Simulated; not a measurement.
Vertical singlet–triplet gap (eV) of eight halogen compounds: PBE beside PBE0, computed with an electronic-structure code for isolated molecules in the bases named; differences from unrounded values. The eight are the first of their class met in an unordered collection, after screening for sound electronic states; none was chosen by its value. Functionals give these values as differences of separate SCF runs (ΔSCF), EOM-CCSD as a root; each molecule has one DFT geometry for both levels.

```tsv
molecule	basis	PBE0	PBE	difference
C4H4ClF, SMILES C=C(Cl)/C=C\F	def2-SVPD	3.05	3.04	-0.01
C4H2BrF, SMILES C(/Br)(=C\F)C#C	def2-SVPD	3.17	3.17	-0.01
1-bromo-3-chloropropa-1,2-diene (C3H2BrCl), SMILES ClC=C=CBr	def2-SVPD	3.97	3.81	-0.17
C₂HBr₂Cl, SMILES C(/Br)(Cl)=C\Br	def2-SVPD	3.59	3.62	0.03
(E)-1-bromo-1-fluoroprop-1-ene (C3H4BrF), SMILES C(/F)(=C/C)Br	def2-SVPD	4.12	4.20	0.08
1,1-difluorobuta-1,3-diene (C₄H₄F₂), SMILES FC(=CC=C)F	def2-SVPD	3.25	3.25	0.00
Se(Cl)(Et) (C2H5ClSe), SMILES C(C)[Se]Cl	def2-SVPD	2.16	2.09	-0.07
C₅H₃F, SMILES C#CC(F)=C=C	def2-SVPD	3.53	3.50	-0.03
```

PBE lies below PBE0 in 5 and above it in 2 of the eight; the mean signed difference is -0.02 and the largest -0.17 eV.
